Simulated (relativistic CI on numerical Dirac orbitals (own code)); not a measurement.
## Slater and spin-orbit integrals, Ds LXXVI

Calculated at this level of theory: Dirac-Coulomb-Breit CI, separate exchange-only KLI orbitals for each configuration, a model potential for QED, unscaled Slater integrals (own radial code, finite nucleus).

Slater integrals F^k, G^k are unscaled and averaged over j, outside the closed core [Ar] 3d10; ζ comes from projecting the Hamiltonian with its Breit term on Σ l·s of the shell.

- 4s2.4p5: ζ(4p) = 4.5246e+06 cm⁻¹; <r>(4p) = 0.2332, <r^2>(4p) = 0.06216 (bohr units).
- 4s2.4p4.4d: F^2(4p,4p) = 422490, ζ(4p) = 4.5282e+06, F^2(4p,4d) = 418550, G^1(4p,4d) = 508450, G^3(4p,4d) = 326380, ζ(4d) = 491030 cm⁻¹; <r>(4p) = 0.2332, <r^2>(4p) = 0.06216, <r>(4d) = 0.2345, <r^2>(4d) = 0.06313 (bohr units).
- 4s2.4p4.4f: F^2(4p,4p) = 422340, ζ(4p) = 4.5211e+06, F^2(4p,4f) = 433400, G^2(4p,4f) = 319890, G^4(4p,4f) = 240490, ζ(4f) = 111270 cm⁻¹; <r>(4p) = 0.2333, <r^2>(4p) = 0.06221, <r>(4f) = 0.2128, <r^2>(4f) = 0.05083 (bohr units).

Averages of the first 10 configurations, taken without configuration mixing, which lowers the lowest level and can move excited configurations by several eV; other configurations of the list can lie among them:

```json
{"Configuration": "4s2.4p5", "Parity": "odd", "States": "6", "Average energy above the lowest level (eV)": "281.6"}
{"Configuration": "4s2.4p4.4d", "Parity": "even", "States": "150", "Average energy above the lowest level (eV)": "952.3"}
{"Configuration": "4s.4p6", "Parity": "even", "States": "2", "Average energy above the lowest level (eV)": "1076.8"}
{"Configuration": "4s2.4p4.4f", "Parity": "odd", "States": "210", "Average energy above the lowest level (eV)": "1374.5"}
{"Configuration": "4s.4p5.4d", "Parity": "odd", "States": "120", "Average energy above the lowest level (eV)": "1739.4"}
{"Configuration": "4s.4p5.4f", "Parity": "even", "States": "168", "Average energy above the lowest level (eV)": "2161.7"}
{"Configuration": "4s2.4p3.4d.4f", "Parity": "even", "States": "2800", "Average energy above the lowest level (eV)": "2046.7"}
{"Configuration": "4s.4p4.4d2", "Parity": "even", "States": "1350", "Average energy above the lowest level (eV)": "2407.7"}
{"Configuration": "4p6.4d", "Parity": "even", "States": "10", "Average energy above the lowest level (eV)": "2545.7"}
{"Configuration": "4p6.4f", "Parity": "odd", "States": "14", "Average energy above the lowest level (eV)": "2968.1"}
```

Run time: the run behind this took 2.3 s of wall time on one thread of Arm Neoverse N1. The host was shared, so the time is rough.
